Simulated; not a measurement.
The input:
Input:
```yaml
crystal:
  periodic: [false, false, false]
  atoms:
    - {symbol: C, position_ang: [0.00305246, 0.00262455, 0.66926011]}
    - {symbol: C, position_ang: [-0.00305246, -0.00262455, -0.66926011]}
    - {symbol: Cl, position_ang: [0.00298418, 1.45814059, 1.57060993]}
    - {symbol: Cl, position_ang: [0.01139454, -1.44577756, 1.58195950]}
    - {symbol: Cl, position_ang: [-0.00298418, -1.45814059, -1.57060993]}
    - {symbol: Cl, position_ang: [-0.01139454, 1.44577756, -1.58195950]}
basis:
  gaussian:
    orbitals: def2-SV_P_.json
    fitting: {mean_field: cc-pVTZ-JKFIT, correlation: cc-pVTZ-RIFIT}
magnetization: {spin_polarized: false}
correlation: {method: ccsd}
```
The basis file holds def2-SV(P) in the JSON format of the Basis Set Exchange.

Q: What does this run give for the total energy, coupled-cluster correlation energy (without the perturbative part), T1 diagnostic, number of basis functions?

A: 
```json
{
  "total_energy": "-1913.8740 Eh",
  "coupled-cluster correlation energy (without the perturbative part)": "-0.8478 Eh",
  "T1 diagnostic": "0.010",
  "number_of_basis_functions": "100"
}
```
